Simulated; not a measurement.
Al(NH3)Me3 (C₃H₁₂AlN). The state is a singlet with charge 0. Geometry PBE-D4/def2-SVP; atoms count from 1.

```xyz
17

Al   -0.088    0.256    0.066
C    -1.116    0.691   -1.587
C     1.670    1.164    0.313
C    -1.138   -0.164    1.709
N     0.580   -1.680   -0.432
H    -0.205   -2.330   -0.583
H     1.167   -2.086    0.311
H     1.142   -1.681   -1.295
H    -1.578    1.700   -1.507
H    -1.956   -0.012   -1.784
H    -0.487    0.718   -2.506
H     1.525    2.237    0.568
H     2.306    1.154   -0.601
H     2.278    0.735    1.141
H    -0.529   -0.625    2.518
H    -2.002   -0.840    1.522
H    -1.568    0.764    2.147
```

Question: Estimate the Mulliken populations from the PBE0/def2-TZVP orbitals of the program.

Answer: 
| atom | charge (e) |
| --- | --- |
| Al1 | 0.53 |
| C2 | -0.63 |
| C3 | -0.63 |
| C4 | -0.63 |
| N5 | -0.56 |
| H6 | 0.28 |
| H7 | 0.28 |
| H8 | 0.28 |
| H9 | 0.13 |
| H10 | 0.11 |
| H11 | 0.12 |
| H12 | 0.13 |
| H13 | 0.11 |
| H14 | 0.12 |
| H15 | 0.11 |
| H16 | 0.12 |
| H17 | 0.13 |
Mulliken values depend strongly on the basis.

Question: And the Mayer bond orders between heavy atoms (over 0.3)?

Answer: Al1–C2 0.94 (1.99 Å); Al1–C3 0.94 (1.99 Å); Al1–C4 0.94 (1.99 Å); Al1–N5 0.47 (2.11 Å).
